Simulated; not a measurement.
Values are calculated unless marked as measured or tabulated.
The curium ion Cm4+, configuration [Rn] 5f6.

Code: a radial shooting solver on a logarithmic mesh with Libxc functionals. Model: Dirac Kohn-Sham, RPBE, spin-unpolarised, spherical densities, finite nucleus; open shells fill j = l - 1/2 first; Fermi nuclear charge, rms radius 5.8153 fm.

Energy parts (eV):
total: -852737.49
kinetic: 1068324.51
electron-nucleus: -2219093.87
Hartree: 312117.72
exchange-correlation: -14085.85

Orbitals (lengths in bohr, moments of r in powers of bohr; r(max) is where P^2 peaks):
orbital  occ.  eigenvalue (eV)   <1/r>      <r^2>    r(max)  small-component weight
1s1/2       2        -128405.4   132.4  0.0002319  0.007511                1.41e-01
2s1/2       2        -24413.43   33.81   0.003390   0.04546                3.35e-02
2p1/2       2        -23606.13   33.83   0.002309   0.03202                3.37e-02
2p3/2       4        -18867.45   23.94   0.003469   0.04148                2.79e-02
3s1/2       2        -6279.734   12.25    0.02196    0.1286                1.16e-02
3p1/2       2        -5905.071   12.17    0.01961    0.1186                1.15e-02
3p3/2       4        -4801.053   9.547    0.02568    0.1373                9.85e-03
3d3/2       4        -4205.843   9.450    0.01916    0.1053                9.74e-03
3d5/2       6        -3987.379   8.946    0.02076    0.1102                9.33e-03
4s1/2       2        -1672.001   5.256     0.1009    0.2856                4.27e-03
4p1/2       2        -1499.574   5.149    0.09998    0.2810                4.17e-03
4p3/2       4        -1205.559   4.252     0.1265    0.3167                3.52e-03
4d3/2       4        -931.0095   4.076     0.1244    0.3038                3.30e-03
4d5/2       6        -877.7205   3.898     0.1327    0.3138                3.15e-03
4f5/2       6        -516.2907   3.647     0.1232    0.2643                2.81e-03
4f7/2       8        -501.9015   3.581     0.1271    0.2686                2.75e-03
5s1/2       2        -411.7035   2.363     0.4217    0.5867                1.43e-03
5p1/2       2        -342.3360   2.253     0.4530    0.6007                1.33e-03
5p3/2       4        -269.1250   1.916     0.5724    0.6730                1.10e-03
5d3/2       4        -166.9821   1.698     0.7044    0.7186                8.96e-04
5d5/2       6        -156.0001   1.630     0.7538    0.7416                8.45e-04
6s1/2       2         -93.9641   1.012      1.961     1.228                3.65e-04
6p1/2       2         -72.7704  0.9104      2.374     1.326                3.01e-04
6p3/2       4         -59.7557  0.7764      3.093     1.510                2.32e-04
5f5/2       6         -46.2567   1.151      1.548    0.9014                4.51e-04
5f7/2       0         -44.7383   1.124      1.621    0.9183                4.33e-04
6d3/2       0         -34.7756  0.5827      5.335     1.893                1.34e-04
6d5/2       0         -33.5275  0.5609      5.711     1.962                1.25e-04
7s1/2       0         -32.3360  0.4434      9.219     2.743                8.67e-05
7p1/2       0         -26.5991  0.3954      11.54     3.070                7.15e-05
7p3/2       0         -23.8232  0.3595      13.90     3.381                6.28e-05

The highest occupied level is 5f5/2 at -46.257 eV. The density falls to 0.001 e/bohr^3 at r = 3.30 bohr. Summed over all electrons, <r^2> = 46.08 bohr^2, which gives a Langevin (diamagnetic) susceptibility term of -36.5 x 10^-6 cm^3/mol. The electron density at the nucleus is 8.679e+06 e/bohr^3.

Timing: the calculation behind this took 0.2 s of wall time on one thread of Arm Neoverse V2. The host was shared with other jobs, which can slow a run.
